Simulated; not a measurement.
Results of a calculation; reference values are marked as such.
Species: the lutetium ion Lu2+. Configuration: [Xe] 4f14 6s1.

Code: a radial shooting solver on a logarithmic mesh with Libxc functionals. Model: non-relativistic Kohn-Sham, exchange-only PBE, spin-unpolarised, spherical densities, point nucleus; relativity is left out, which matters for an element this heavy.

Energy parts (eV):
part                  energy
total             -376897.41
kinetic            376897.41
electron-nucleus  -896579.76
Hartree            150450.75
exchange            -7665.81

Orbitals (lengths in bohr, moments of r in powers of bohr; <r^-3> diverges for s and p1/2; r(max) is where P^2 peaks):
| orbital | occ. | eigenvalue (eV) | <r^-3> | <r> | <1/r> | r(max) |
|---|---|---|---|---|---|---|
| 1s | 2 | -58483.25 | - | 0.02134 | 70.45 | 0.01416 |
| 2s | 2 | -9529.759 | - | 0.09036 | 16.48 | 0.07725 |
| 2p | 6 | -9116.744 | 12450 | 0.07648 | 16.52 | 0.06002 |
| 3s | 2 | -2152.537 | - | 0.2305 | 6.306 | 0.2130 |
| 3p | 6 | -1963.238 | 2628 | 0.2204 | 6.254 | 0.2010 |
| 3d | 10 | -1610.488 | 459.7 | 0.1939 | 6.171 | 0.1590 |
| 4s | 2 | -427.3141 | - | 0.5175 | 2.701 | 0.4817 |
| 4p | 6 | -349.8394 | 586.5 | 0.5268 | 2.606 | 0.4837 |
| 4d | 10 | -209.6186 | 87.52 | 0.5501 | 2.399 | 0.4831 |
| 4f | 14 | -31.1667 | 14.73 | 0.6909 | 1.882 | 0.4610 |
| 5s | 2 | -66.7161 | - | 1.275 | 1.026 | 1.136 |
| 5p | 6 | -45.8283 | 74.36 | 1.431 | 0.9059 | 1.238 |
| 6s | 1 | -15.8708 | - | 3.308 | 0.3807 | 2.962 |

The highest occupied level is 6s at -15.871 eV. For comparison, the ionisation energy in NIST's Atomic Spectra Database is 20.959 eV (measured). In exact Kohn-Sham theory the highest level is minus the ionisation energy, but local and semilocal functionals leave it too shallow, through self-interaction and a potential that decays too fast; potentials with the right tail come closer. The electron density at the nucleus is 2.558e+05 e/bohr^3. The density falls to 0.001 e/bohr^3 at r = 4.20 bohr. Virial ratio -V/T = 2.00000. Summed over all electrons, <r^2> = 45.49 bohr^2, which gives a Langevin (diamagnetic) susceptibility term of -36 x 10^-6 cm^3/mol.

Beside tabulated values, note that spin-unpolarised runs miss the spin-polarisation part of the exchange energy of open shells.

The run behind this took 0.13 s of wall time on one thread (processor not recorded).
